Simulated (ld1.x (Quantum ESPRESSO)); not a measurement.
# boron (B): excitation energies, all-electron against RRKJ

B, norm-conserving RRKJ (Kleinman–Bylander form), made with ld1.x (Quantum ESPRESSO) 7.5 (PBEsol, scalar-relativistic). Core [He], reference 2s2 2p0.5 (charge +0.5). Waves: 2s (bound): rc 1.20 bohr; 2p (bound): rc 3.20 bohr. Local part: all-electron potential smoothed inside 2.45 bohr (lloc = -1). Core correction: a·sin(br)/r model core inside 0.95 bohr.

Energies are relative to the spin-unpolarised reference configuration 2s2 2p0.5; without spin polarisation the order of configurations can differ from experiment.

```
valence configuration  charge  ΔE all-electron (eV)  error AE − PS (meV)
              2s2 2p1       0                -2.855                  +18
              2s2 2p0      +1                 5.284                  +46
              2s1 2p0      +2                30.546                 +189
              2s1 2p1      +1                11.409                  -81
              2s0 2p3       0                 8.801                 +0.6
            2s2 2p1.3    -0.3                -3.580                  +30
              2s1 2p2       0                 2.964                  +34
```

Run time: the run behind this took 1.5 s of wall time on one thread (processor not recorded).
